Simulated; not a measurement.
Results at the PBE0-D4/def2-TZVP geometry: HOMO–LUMO gap (PBE/def2-TZVPP) 4.15 eV; HOMO–LUMO gap (PBE0/def2-TZVPP) 6.03 eV; HOMO energy (B3LYP/def2-TZVPP) -6.38 eV.

Each molecule was computed in one conformer, which needn't be the lowest.

Problem. Which molecule gave them?
A. `[OH][GeH]1[CH2][SiH2]1`
B. `FCC[SiH3]`
C. `[CH3][Ge][O][SiH3]`
D. `NC1=NCN1[SiH3]`

Solution. A. The others give `NC1=NCN1[SiH3]`: 4.80, 6.88, -6.40; `[CH3][Ge][O][SiH3]`: 2.52, 4.42, -6.38; `FCC[SiH3]`: 7.33, 9.52, -8.64.

B3LYP here is the variant with VWN-RPA as its local correlation; programs differ in this.

Wall-clock times of runs on species here: PBE0-D4/def2-TZVP vibrational analysis (2 runs), 3.3 to 7.9 min each. They ran on 2 threads of Arm Neoverse V1 (where recorded). Some shared hosts; development build.
